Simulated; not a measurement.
Values are calculated unless marked as measured or tabulated.
Removal energies from the americium ion Am7+, [Rn] 5f(5/2: 2, 7/2: 0), by Delta-SCF beside the eigenvalue of the level emptied. Level of theory: Dirac Kohn-Sham, PBE, spin-unpolarised, spherical densities, finite nucleus; Fermi nuclear charge, rms radius of each element as measured or else 0.836 A^(1/3) + 0.57 fm (a radial shooting solver on a logarithmic mesh with Libxc functionals). Sub-shells are occupied by j as written (lower j first in brackets).

removed from,final configuration,Delta-SCF (eV),-eigenvalue (eV)
5f5/2,"[Rn] 5f(5/2: 1, 7/2: 0)",107.14,97.465
6p3/2,"[Hg] 5f(5/2: 2, 7/2: 0) 6p(1/2: 2, 3/2: 3)",110.15,103.03
6p1/2,"[Hg] 5f(5/2: 2, 7/2: 0) 6p(1/2: 1, 3/2: 4)",125.94,118.13
6s1/2,"[Xe] 4f14 5d10 5f(5/2: 2, 7/2: 0) 6s1 6p6",148.81,140.52

Time and hardware: 5 timed runs behind this took 0.23 to 0.24 s of wall time each (median 0.24 s), on one thread (processor not recorded).
